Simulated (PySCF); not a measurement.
# Unknowns

Theoretical values (PySCF): structure optimised with PBE0-D3(BJ)/def2-SVP, spin–spin couplings from B3LYP/pcJ-1 (spin–dipole term left out of most H,H and C,H couplings), NMR shieldings at PBE0/pcSseg-1/GIAO. A single conformation, non-relativistic Hamiltonian, isolated molecule, one averaged value for each set of equivalent atoms.

Chemical shifts δ = σref − σ; 1H (σref 31.27) and 13C (σref 184.41) vs TMS, all at this level. Multiplet labels drop J under 1 Hz and among equivalent protons, and merge close values. Unscaled 3J(H,H) run several per cent high. Splittings of carbon signals by F and P are missing where no couplings were computed. Where no couplings were computed, multiplicities follow the n + 1 count of equivalent neighbours, and m marks all less simple cases (inequivalent or close neighbours, rings, F or P nearby). Couplings to H on boron are left out. Carbons bonded to boron are broad in practice. Shifts are as computed. Against solution values, carbons near 30 ppm lie about +2 ppm off and those near 130 ppm about +5 ppm. Of 1313 compounds with measured shifts, 239 miss one by over three times the rms of a fit or turn the order of signals round; such compounds aren't used in these exercises.

(1) C7H9OP. 1H NMR (300 MHz, computed): δ 6.86 (m, 2H), 6.42 (m, 2H), 6.16 (m, 2H), 1.98 (s, 3H). 13C{1H} NMR (computed): δ 143.4, 140.2, 106.9, 80.4, 5.3. Give a structure.

(2) C5H5B. 1H NMR (400 MHz, computed): δ 6.64 (br, 2H), 2.33 (s, 3H). 13C{1H} NMR (computed): δ 147.4 (C), 115.8 (C), 91.2 (C), 70.2 (C), 7.1 (CH3). Identify the compound.

Answers

(1) SMILES C(P(C=C)(=O)C=C)#CC. 5 carbon signals for 7 carbons: some carbons are equivalent by symmetry or fast rotation. Carbon types of the structure: 2 × C, 2 × CH, 2 × CH2, 1 × CH3, which accounts for all hydrogens. δC 143.4: terminal =CH2 carbon; an sp2 carbon of a C=C bond. δC 140.2: alkene CH; as expected for a trigonal carbon in a double bond. δC 106.9, 80.4: alkyne carbon. δC 5.3: propargylic methyl carbon; saturated and bonded to C and H only.

The data come from this structure; uniqueness wasn't tested.

(2) SMILES BC#CC#CC. 5 carbon signals for 5 carbons: no two carbons are equivalent. Carbon types of the structure: 4 × C, 1 × CH3, leaving 2 H on heteroatoms. δC 147.4, 115.8, 91.2, 70.2: alkyne carbon. δC 7.1: propargylic methyl carbon; aliphatic region, no heteroatom directly attached. δH 6.64: hydrogen on a boron bonded to C. δH 2.33: hydrogen on a propargylic methyl carbon.

The data come from this structure; uniqueness wasn't tested.

Wall time of the runs: B3LYP/pcJ-1 indirect spin-spin coupling (11 atoms), 25 s; PBE0/pcSseg-1 NMR shielding (2 runs, 11 to 18 atoms), 14 to 45 s each. They ran on one thread of Arm Neoverse V1 or Arm Neoverse V2. Each time covers all that its run computed. The hosts were shared with other jobs, which can slow a run.
